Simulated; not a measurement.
```xyz
15

F     0.4790   -2.5601   -0.7975
C     1.0992   -1.5039   -1.3716
F     0.4235   -1.1927   -2.5034
C     1.0870   -0.3037   -0.4424
F     1.9807   -0.5526    0.5732
C    -0.2824   -0.0355    0.1189
O    -0.2434    1.2649    0.7001
C    -1.3449    1.6374    1.3640
F    -1.6117    0.8387    2.4047
F    -1.1600    2.8647    1.8138
F    -2.4366    1.6297    0.5857
H     2.1186   -1.8022   -1.6325
H     1.4414    0.5674   -1.0024
H    -1.0233   -0.0670   -0.6844
H    -0.5272   -0.7852    0.8737
```

Total charge 0; spin multiplicity 1.

(1) List the ωB97M-V/def2-TZVPP orbital energies in eV. (Estimate.)

## Answers

(1) The program gave: Occupied: -678.95, -678.88, -678.87, -678.67, -678.59, -678.14, -528.02, -289.84, -286.58, -284.69, -284.03, -40.25, -38.65, -37.67, -37.49, -37.21, -37.01, -33.89, -26.14, -24.01, -22.33, -21.17, -20.10, -20.09, -20.02, -19.01, -18.80, -18.39, -17.71, -16.93, -16.61, -16.42, -15.93, -15.70, -15.47, -15.45, -15.21, -14.88, -14.74, -14.65, -14.24, -14.14, -13.00, -12.47, -12.24. Lowest empty: 2.81, 3.18, 3.32, 3.78, 4.17, 4.33, 4.89, 5.61.

Wall-clock times of runs on this molecule (15 atoms): B97M-V/def2-TZVPP single point, 3.4 s; wB97M-V/def2-TZVPP single point, 11 s. They ran on one NVIDIA H100 GPU, with 4 threads of AMD EPYC 7R13. The hosts and some GPUs were shared, so the times are rough. The program was a development build.
